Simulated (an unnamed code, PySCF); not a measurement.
Pulling on the Si1–H4 bond in F2H2Si (SMILES F[SiH2]F) (multiplicity 1 held, fragments rigid). Energies count from the point at 1.470 Å.
Geometry at that point (charge 0, multiplicity 1):
```xyz
5

Si     0.224    -0.146     0.361
F     -0.895    -0.951    -0.435
F      0.409     1.268    -0.347
H      1.490    -0.886     0.262
H     -0.250     0.079     1.733
```

```tsv
level	energy at R = 4.703 Å (kJ/mol)	cost
U-HF/6-31G*	347.8	-
R-HF/cc-pV(T+d)Z	772.8	-
U-PBE/cc-pV(T+d)Z	393.6	-
U-r2SCAN/cc-pV(T+d)Z	401.7	-
U-B3LYP/6-31G*	416.6	-
R-B3LYP/cc-pV(T+d)Z	572.8	×0.9
R-wB97X-V/cc-pV(T+d)Z	694.1	×2
U-wB97X-V/cc-pV(T+d)Z	422.6	-
R-MP2/cc-pV(T+d)Z	549.4	-
R-SCS-MP2/cc-pV(T+d)Z	514.3	-
R-CCSD/cc-pV(T+d)Z	467.4	-
R-CCSD(T)/cc-pV(T+d)Z	385.9	×9
FIC-MRCISD on CASSCF(2,2)/cc-pV(T+d)Z	414.2	-
FIC-MRCISD+Q on CASSCF(2,2)/cc-pV(T+d)Z	421.9	-
```

The rows run from 347.8 (U-HF/6-31G*) to 772.8 kJ/mol (R-HF/cc-pV(T+d)Z). In cc-pV(T+d)Z the value moves R-HF 772.8, R-MP2 549.4, R-CCSD 467.4, R-CCSD(T) 385.9, a shift of -386.9 from R-HF to R-CCSD(T). At so long a bond restricted coupled cluster fails: R-CCSD ends too high and the triples correction pulls R-CCSD(T) too low (compare the MRCISD rows), so neither value is the bond's true energy. The 3 U-functionals in cc-pV(T+d)Z without D3 or D4 span 28.9, from U-PBE to U-wB97X-V.

Restricted levels (R-, RO-) in cc, def2 and unpolarised 6-31G sets keep to the state of the molecule at rest. U- levels take the lowest unrestricted solution at each point, which mixes spins at long bonds. Active spaces are followed from a long bond inwards. Levels need not reach the same state.

Cores are frozen in the correlated methods. Rows in 6-31G* carry no dispersion term and start afresh at each structure (6-31G* with six Cartesian d functions).

Doubts at one or more of the structures used: a spin-contaminated determinant (U-HF/6-31G*, U-PBE/cc-pV(T+d)Z, U-r2SCAN/cc-pV(T+d)Z, U-B3LYP/6-31G*, U-wB97X-V/cc-pV(T+d)Z); a restricted determinant that unrestricted orbitals would lower (R-HF/cc-pV(T+d)Z, R-B3LYP/cc-pV(T+d)Z, R-wB97X-V/cc-pV(T+d)Z, R-MP2/cc-pV(T+d)Z, R-SCS-MP2/cc-pV(T+d)Z, R-CCSD/cc-pV(T+d)Z, R-CCSD(T)/cc-pV(T+d)Z); other coupled-cluster roots lie near (R-CCSD/cc-pV(T+d)Z, R-CCSD(T)/cc-pV(T+d)Z); T1 above 0.05 (R-CCSD/cc-pV(T+d)Z, R-CCSD(T)/cc-pV(T+d)Z).

The values were computed with the unnamed code; PySCF for 6-31G* rows. Each number belongs to the level named beside it.

Costs are rough ratios of core time to R-PBE/cc-pV(T+d)Z (about 2.7 s over the structures, on one shared machine); a dash marks a level with no comparable run of its own.
